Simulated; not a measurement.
Question: The mean radii <r> (bohr) of the occupied orbitals of an atom or ion are listed with their occupations. All-electron calculation, scalar-relativistic Kohn-Sham, PBE, spin-polarised, spherical densities, finite nucleus; Fermi nuclear charge, rms radius of each element as measured or else 0.836 A^(1/3) + 0.57 fm. Program: a radial shooting solver on a logarithmic mesh with Libxc functionals.

orbital  occ.      <r>
1s down     1  0.01366
1s up       1  0.01366
2s up       1  0.05733
2s down     1  0.05733
2p up       3  0.05340
2p down     3  0.05340
3s up       1   0.1479
3s down     1   0.1479
3p up       3   0.1521
3p down     3   0.1521
3d up       5   0.1383
3d down     5   0.1383
4s up       1   0.3203
4s down     1   0.3203
4p up       3   0.3449
4p down     3   0.3449
4d up       5   0.3579
4d down     5   0.3579
4f up       7   0.3544
4f down     7   0.3544
5s up       1   0.6666
5s down     1   0.6662
5p up       3   0.7491
5p down     3   0.7486
5d up       5   0.8752
5d down     5   0.8745
6s up       1    1.417
6s down     1    1.420
6p up       3    1.675
6p down     3    1.679
5f up       1    1.259

Name the element and its charge. Open shells, if any, are filled with parallel spins first.

Answer: Z = 92, uranium, charge +5: U5+ in [Rn] 5f1. The 1s radius gives Z: for a bare nucleus <r> = (2 gamma + 1)/(2Z) with gamma = sqrt(1 - (Z/c)^2), 0.01349 bohr for Z = 92, and screening makes it slightly larger (0.01366 here). The occupations add up to 87, and the charge is Z minus that.

Timing: the calculation behind this took 0.34 s (wall time) on one thread (processor not recorded).
